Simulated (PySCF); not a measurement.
Isomers of C2H14OSi5, one GFN2-xTB conformer each. Single-point energies are computed at PBE0/pcSseg-1 (PySCF, gas phase, no added dispersion term), electronic only.

```json
{"SMILES": "C=C[SiH2][Si]([SiH3])([SiH3])[SiH2]O", "GFN2-xTB relative energy (kcal/mol)": "75.1"}
{"SMILES": "CO[Si@H]1C[SiH2][SiH2][SiH2][SiH2]1", "GFN2-xTB relative energy (kcal/mol)": "54.5"}
{"SMILES": "C[Si@@H]1[Si@H](C)[SiH2][Si@H]1O[SiH3]", "GFN2-xTB relative energy (kcal/mol)": "24.9"}
{"SMILES": "[SiH3][Si]1([SiH3])[SiH2]CCO[SiH2]1", "GFN2-xTB relative energy (kcal/mol)": "46.9"}
{"SMILES": "CO[Si@@H]1[SiH2][SiH2][SiH2][Si@@H]1C", "GFN2-xTB relative energy (kcal/mol)": "65.0"}
{"SMILES": "[SiH3][Si]1([SiH3])C[SiH2]O[SiH2]C1", "GFN2-xTB relative energy (kcal/mol)": "0.0"}
{"SMILES": "[SiH3]CO[Si@H]1C[SiH2][SiH2][SiH2]1", "GFN2-xTB relative energy (kcal/mol)": "51.8"}
{"SMILES": "C[Si@@H]1[Si@@H](C)[SiH2][Si@@H]1O[SiH3]", "GFN2-xTB relative energy (kcal/mol)": "25.1"}
{"SMILES": "CO[Si@@H]1[SiH2][SiH2][SiH2][Si@H]1C", "GFN2-xTB relative energy (kcal/mol)": "63.8"}
{"SMILES": "OCC[SiH]1[SiH2][SiH2][SiH2][SiH2]1", "GFN2-xTB relative energy (kcal/mol)": "94.2"}
```

Conformers: `[CH2:1]=[CH:2][SiH2:3][Si:4]([SiH3:5])([SiH3:6])[SiH2:7][OH:8]` with C1–C2–Si3–Si4 88°, C2–Si3–Si4–Si5 -65°, Si3–Si4–Si7–O8 59°, Si4–Si7–O8–H 179°; `[CH3:1][O:2][Si@H:3]1[CH2:4][SiH2:5][SiH2:6][SiH2:7][SiH2:8]1` with C1–O2–Si3–C4 -179°, O2–Si3–C4–Si5 42°, Si3–C4–Si5–Si6 61°, C4–Si5–Si6–Si7 -39°, Si5–Si6–Si7–Si8 31°; `[CH3:1][Si@@H:2]1[Si@H:3]([CH3:4])[SiH2:5][Si@H:6]1[O:7][SiH3:8]` with Si5–Si6–O7–Si8 42°, C1–Si2–Si3–C4 11°, Si2–Si3–Si5–Si6 -7°, Si3–Si5–Si6–O7 -103°, C1–Si2–Si6–Si5 106°; `[SiH3:1][Si:2]1([SiH3:3])[SiH2:4][CH2:5][CH2:6][O:7][SiH2:8]1` with Si1–Si2–Si4–C5 -155°, Si2–Si4–C5–C6 56°, Si4–C5–C6–O7 -73°, C5–C6–O7–Si8 78°; `[CH3:1][O:2][Si@@H:3]1[SiH2:4][SiH2:5][SiH2:6][Si@@H:7]1[CH3:8]` with C1–O2–Si3–Si4 -61°, O2–Si3–Si4–Si5 -85°, Si3–Si4–Si5–Si6 -13°, Si4–Si5–Si6–Si7 1°, Si5–Si6–Si7–C8 137°; `[SiH3:1][Si:2]1([SiH3:3])[CH2:4][SiH2:5][O:6][SiH2:7][CH2:8]1` with Si1–Si2–C4–Si5 -169°, Si2–C4–Si5–O6 36°, C4–Si5–O6–Si7 -21°, Si5–O6–Si7–C8 21°; `[SiH3:1][CH2:2][O:3][Si@H:4]1[CH2:5][SiH2:6][SiH2:7][SiH2:8]1` with Si1–C2–O3–Si4 -84°, C2–O3–Si4–C5 -172°, O3–Si4–C5–Si6 155°, Si4–C5–Si6–Si7 -37°, C5–Si6–Si7–Si8 22°, Si6–Si7–Si8–Si4 -4°; `[CH3:1][Si@@H:2]1[Si@@H:3]([CH3:4])[SiH2:5][Si@@H:6]1[O:7][SiH3:8]` with Si5–Si6–O7–Si8 -47°; `[CH3:1][O:2][Si@@H:3]1[SiH2:4][SiH2:5][SiH2:6][Si@H:7]1[CH3:8]` with C1–O2–Si3–Si4 174°, O2–Si3–Si4–Si5 -86°, Si3–Si4–Si5–Si6 -15°, Si4–Si5–Si6–Si7 -2°, Si5–Si6–Si7–C8 -99°; `[OH:1][CH2:2][CH2:3][SiH:4]1[SiH2:5][SiH2:6][SiH2:7][SiH2:8]1` with H–O1–C2–C3 72°, O1–C2–C3–Si4 47°, C2–C3–Si4–Si5 -70°, C3–Si4–Si5–Si6 95°, Si4–Si5–Si6–Si7 7°, Si5–Si6–Si7–Si8 8°, Si6–Si7–Si8–Si4 -21°.

Task: What does PBE0/pcSseg-1 give for the same structures?

Result: 
| SMILES | PBE0/pcSseg-1 E (Eh) | PBE0/pcSseg-1 (kcal/mol) | GFN2-xTB (kcal/mol) | point group |
| --- | --- | --- | --- | --- |
| [SiH3][Si]1([SiH3])C[SiH2]O[SiH2]C1 | -1606.56060 | 0.0 | 0.0 | Cs |
| C[Si@@H]1[Si@@H](C)[SiH2][Si@@H]1O[SiH3] | -1606.53569 | 15.6 | 25.1 | C1 |
| C[Si@@H]1[Si@H](C)[SiH2][Si@H]1O[SiH3] | -1606.53500 | 16.1 | 24.9 | C1 |
| CO[Si@H]1C[SiH2][SiH2][SiH2][SiH2]1 | -1606.50606 | 34.2 | 54.5 | C1 |
| CO[Si@@H]1[SiH2][SiH2][SiH2][Si@@H]1C | -1606.50211 | 36.7 | 65.0 | C1 |
| CO[Si@@H]1[SiH2][SiH2][SiH2][Si@H]1C | -1606.50072 | 37.6 | 63.8 | C1 |
| [SiH3][Si]1([SiH3])[SiH2]CCO[SiH2]1 | -1606.49129 | 43.5 | 46.9 | C1 |
| [SiH3]CO[Si@H]1C[SiH2][SiH2][SiH2]1 | -1606.48349 | 48.4 | 51.8 | C1 |
| OCC[SiH]1[SiH2][SiH2][SiH2][SiH2]1 | -1606.47490 | 53.8 | 94.2 | C1 |
| C=C[SiH2][Si]([SiH3])([SiH3])[SiH2]O | -1606.46771 | 58.3 | 75.1 | C1 |

Both levels put the same isomer lowest; measured from each level's own lowest isomer, the values differ by up to 40.4 kcal/mol (OCC[SiH]1[SiH2][SiH2][SiH2][SiH2]1: 94.2 against 53.8). As drawn, the highest has an O–H bond and a C=C bond outside aromatic rings, which the lowest lacks. Neighbours under 2.5 kcal/mol apart (C[Si@@H]1[Si@@H](C)[SiH2][Si@@H]1O[SiH3] and C[Si@@H]1[Si@H](C)[SiH2][Si@H]1O[SiH3]; CO[Si@H]1C[SiH2][SiH2][SiH2][SiH2]1 and CO[Si@@H]1[SiH2][SiH2][SiH2][Si@@H]1C; CO[Si@@H]1[SiH2][SiH2][SiH2][Si@@H]1C and CO[Si@@H]1[SiH2][SiH2][SiH2][Si@H]1C) can change places with a better method, another conformer or zero-point energy. C[Si@@H]1[Si@@H](C)[SiH2][Si@@H]1O[SiH3] and C[Si@@H]1[Si@H](C)[SiH2][Si@H]1O[SiH3] are stereoisomers, 0.5 kcal/mol apart in the conformers taken. CO[Si@@H]1[SiH2][SiH2][SiH2][Si@@H]1C and CO[Si@@H]1[SiH2][SiH2][SiH2][Si@H]1C are stereoisomers, 0.9 kcal/mol apart in the conformers taken.

Task: Which frontier levels, dipoles and rotational constants go with these structures?

Result: 
```csv
SMILES,"HOMO (eV, PBE0/pcSseg-1)",LUMO (eV),dipole (D),"A, B, C (MHz)"
[SiH3][Si]1([SiH3])C[SiH2]O[SiH2]C1,-7.66,-0.68,1.05,"1080, 566.6, 560.3"
C[Si@@H]1[Si@@H](C)[SiH2][Si@@H]1O[SiH3],-6.92,-1.72,0.97,"1210, 569.0, 467.1"
C[Si@@H]1[Si@H](C)[SiH2][Si@H]1O[SiH3],-6.92,-1.71,1.31,"1174, 550.3, 470.0"
CO[Si@H]1C[SiH2][SiH2][SiH2][SiH2]1,-7.56,-0.75,1.26,"920.2, 752.5, 544.0"
CO[Si@@H]1[SiH2][SiH2][SiH2][Si@@H]1C,-7.31,-1.44,1.45,"866.0, 785.4, 490.9"
CO[Si@@H]1[SiH2][SiH2][SiH2][Si@H]1C,-7.22,-1.40,1.64,"855.2, 738.0, 546.3"
[SiH3][Si]1([SiH3])[SiH2]CCO[SiH2]1,-7.43,-0.86,0.94,"983.8, 578.1, 571.8"
[SiH3]CO[Si@H]1C[SiH2][SiH2][SiH2]1,-7.35,-1.14,0.88,"1763, 406.3, 351.7"
OCC[SiH]1[SiH2][SiH2][SiH2][SiH2]1,-7.58,-0.96,2.67,"964.3, 780.6, 656.6"
C=C[SiH2][Si]([SiH3])([SiH3])[SiH2]O,-7.53,-0.79,1.85,"799.9, 597.7, 513.8"
```

Time and hardware: 10 timed runs behind this (PBE0/pcSseg-1 NMR shielding; inputs of 22 atoms) needed 62 s to 3.8 min of wall time each (median 1.8 min), on one thread of Intel Xeon or Intel Xeon at 2.5 GHz. The hosts were shared with other jobs, which can slow a run.
